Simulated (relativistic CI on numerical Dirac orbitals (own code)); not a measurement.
**Radial parameters of Cm⁴⁰⁺**

Method of calculation: Dirac-Coulomb-Breit CI, KLI orbitals optimised for each configuration, model QED, unscaled Slater integrals (own radial code, finite nucleus).

Slater integrals F^k, G^k are unscaled and averaged over j, outside the closed core [Ar] 3d10; ζ comes from projecting the Hamiltonian with its Breit term on Σ l·s of the shell.

- 4s2.4p6.4d10.4f10: F^2(4f,4f) = 349560, F^4(4f,4f) = 228160, F^6(4f,4f) = 166950, ζ(4f) = 37077 cm⁻¹; <r>(4f) = 0.301, <r^2>(4f) = 0.1036 (bohr units).
- 4s2.4p6.4d9.4f11: ζ(4d) = 189020, F^2(4f,4f) = 349060, F^4(4f,4f) = 227820, F^6(4f,4f) = 166690, F^2(4d,4f) = 315020, F^4(4d,4f) = 204620, G^1(4d,4f) = 327950, G^3(4d,4f) = 224190, G^5(4d,4f) = 164100, ζ(4f) = 36835 cm⁻¹; <r>(4d) = 0.3185, <r^2>(4d) = 0.1162, <r>(4f) = 0.3013, <r^2>(4f) = 0.1038 (bohr units).
- 4s2.4p6.4d10.4f9.5s: F^2(4f,4f) = 352030, F^4(4f,4f) = 229880, F^6(4f,4f) = 168240, ζ(4f) = 37668, G^3(4f,5s) = 48270 cm⁻¹; <r>(4f) = 0.2992, <r^2>(4f) = 0.1023, <r>(5s) = 0.5356, <r^2>(5s) = 0.3202 (bohr units).

Averages of the first 10 configurations, taken without configuration mixing, which lowers the lowest level and can move excited configurations by several eV; other configurations of the list can lie among them:

```
       Configuration  Parity  States  Average energy above the lowest level (eV)
   4s2.4p6.4d10.4f10    even    1001                                        41.5
    4s2.4p6.4d9.4f11     odd    3640                                       438.1
 4s2.4p6.4d10.4f9.5s     odd    4004                                       338.5
    4s2.4p6.4d8.4f12    even    4095                                       838.1
4s2.4p6.4d10.4f8.5s2    even    3003                                       650.3
   4s2.4p5.4d10.4f11    even    2184                                       864.5
    4s.4p6.4d10.4f11     odd     728                                      1255.8
   4s2.4p4.4d10.4f12    even    1365                                      1688.5
    4s2.4p5.4d9.4f12     odd    5460                                      1261.2
       4p6.4d10.4f12    even      91                                      2473.8
```

The calculation behind this took 1.2 s (wall time) on one thread (processor not recorded).
